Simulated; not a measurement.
## What each rung costs, and what it gives

Saddle point of CH5BBrN, closed shell (CH₅BBrN ([CH3][B]([NH2])[Br]) → CH₄BN ([CH3][B][NH]) + HBr; bonds formed: Br2–H4; bonds broken: B1–Br2, N3–H4), PBE0-D4/def2-TZVP structure:

```csv
atom,x (Å),y (Å),z (Å)
B1,-0.3461,0.2111,0.1108
Br2,0.5601,-2.6307,-0.5478
N3,-1.3685,-0.5763,0.2037
H4,-0.8326,-1.6309,-0.0842
C5,0.8570,1.1162,-0.0045
H6,-2.3441,-0.5045,0.4274
H7,1.2803,1.0403,-1.0084
H8,1.6187,0.8180,0.7190
H9,0.5752,2.1569,0.1841
```

Barriers are electronic and count from the start structure reached by relaxing down the imaginary mode.

Basis: as named in each row; cores frozen in the correlated methods. Filled d shells of the heavier atoms are correlated. The def2 sets are not built for correlating such inner shells, so the correlated values are less sure here. B3LYP uses VWN-RPA correlation. Extrapolation: Hartree–Fock as exp(−7.88 √X), correlation as X^−2.97.

Times are rough, for one single point on 4 threads of a shared host (Arm Neoverse V1).

The estimate by CCSD(T) at an estimated basis limit (MP2 extrapolated from triple and quadruple zeta, plus CCSD(T) − MP2 in triple zeta) is 60.53 kcal/mol.

```tsv
method	basis	time (s)	barrier (kcal/mol)	method less estimate
HF	STO-3G	under 1	109.25	48.72
PBE-D4	STO-3G	under 1	88.19	27.66
SPW92	def2-SVP	under 1	55.91	-4.62
PBE-D4	def2-SVP	under 1	55.53	-5.01
B3LYP-D4	6-31G	under 1	54.83	-5.71
PBE0-D4	def2-SVP	under 1	60.01	-0.53
SPW92	def2-TZVPP	under 1	54.08	-6.46
PBE-D4	def2-TZVPP	2	53.82	-6.71
BLYP-D4	def2-TZVPP	2	51.05	-9.48
B3LYP-D4	def2-TZVPP	2	54.93	-5.60
BHLYP-D4	def2-TZVPP	2	59.35	-1.19
PBE0-D4	def2-TZVPP	2	58.11	-2.43
CAM-B3LYP-D4	def2-TZVPP	2	57.42	-3.12
r2SCAN-D4	def2-TZVPP	3	55.63	-4.90
r2SCAN0-D4	def2-TZVPP	3	58.66	-1.88
wB97M-V	def2-SVP	4	60.60	0.07
RPA on PBE	def2-TZVPP	4	62.32	1.79
B2PLYP	def2-TZVPP	4	57.40	-3.13
PBE-QIDH	def2-TZVPP	4	61.56	1.02
CCSD(T)	def2-SVP	4	63.77	3.23
wB97X-V	def2-TZVPP	6	60.36	-0.17
wB97M-V	def2-TZVPP	6	58.67	-1.86
B97M-V	def2-TZVPP	8	57.35	-3.18
MP2	def2-QZVPP	16	60.78	0.25
CCSD(T)	def2-TZVPP	92	61.45	0.91
```

All methods are single points on the PBE0-D4 structures.

The T1 diagnostic stays at or below 0.013.

Labels in which every atom is bracketed show which atoms are joined, not bond orders.
